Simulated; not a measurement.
Effect of the nuclear size on neutral copernicium, [Rn] 5f14 6d10 7s2. Calculated with a radial shooting solver on a logarithmic mesh with Libxc functionals: Dirac Kohn-Sham, exchange-only LDA, spin-unpolarised, spherical densities, finite nucleus; Fermi nuclear charge, rms radius 6.07 fm. The rms radius is varied about that value; shifts are against it.

rms radius (fm)  total energy shift (eV)  density at nucleus (e/bohr^3)  1s1/2 shift (meV)  2s1/2 shift (meV)  6s1/2 shift (meV)  6p1/2 shift (meV)  7s1/2 shift (meV)  6d5/2 shift (meV)  7p1/2 (empty) shift (meV)
5.0394                              -860                      4.138e+07            -306000             -65300               -326              -42.5              -31.7               12.9                       1.44
5.7741                              -249                      3.648e+07             -88700             -18900              -94.2              -12.4              -9.15               3.73                      0.416
6.0716                                 0                      3.482e+07              0.000              0.000              0.000              0.000              0.000              0.000                      0.000
6.6302                               470                      3.209e+07             168000              35600                178               23.4               17.2              -7.04                     -0.781
6.8852                               686                      3.098e+07             244000              52000                259               34.2               25.1              -10.3                      -1.14

Slopes of the eigenvalues against <r^2> in GHz/fm^2, as finite differences over the two radii next to the reference (eigenvalue slopes, not the field-shift constants of lines): 1s1/2 5830000, 2s1/2 1240000, 6s1/2 6190, 6p1/2 815, 7s1/2 601, 6d5/2 -245, 7p1/2 (empty) -27.3.

Cost: 5 timed runs behind this needed 0.29 s of wall time each, on one thread (processor not recorded).
